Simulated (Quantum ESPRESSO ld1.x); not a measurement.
The numbers below are computed, except where a source is named.
All-electron atom: the einsteinium ion Es4+ in [Rn] 5f9 (the NIST ground configuration). Code: ld1.x of Quantum ESPRESSO 7.5. Model: Dirac Kohn-Sham, revPBE, spin-unpolarised, spherical densities, point nucleus; open shells fill j = l - 1/2 first.

Normalised radial functions P(r) = r R(r) (large component), r in bohr:

r	5d3/2	6p3/2
0.0006816	0.0001	0.0008
0.00105	0.0001	0.0018
0.00163	0.0003	0.0041
0.002531	0.0009	0.0088
0.00393	0.0023	0.0187
0.006053	0.0063	0.0374
0.009399	0.0175	0.0712
0.01459	0.0471	0.1216
0.02266	0.1193	0.1723
0.03491	0.2629	0.1666
0.0542	0.4697	0.0243
0.08415	0.5400	-0.2047
0.1307	0.0986	-0.1695
0.2013	-0.6600	0.2429
0.3125	-0.4885	0.2043
0.4852	0.8561	-0.4449
0.7534	1.3196	-0.1309
1.161	0.5892	0.8032
1.802	0.0888	0.8124
2.798	0.0034	0.2602
4.344	0.0000	0.0233

5d3/2: eigenvalue -186.14 eV, 2 radial nodes at r = 0.138, 0.373 bohr, <r> = 0.740 bohr, 90 % of the charge inside 1.07 bohr. 6p3/2: eigenvalue -62.555 eV, 4 radial nodes at r = 0.0568, 0.159, 0.360, 0.798 bohr, <r> = 1.59 bohr, 90 % of the charge inside 2.27 bohr.

Timing: the run behind this took 0.86 s on one thread (processor not recorded).
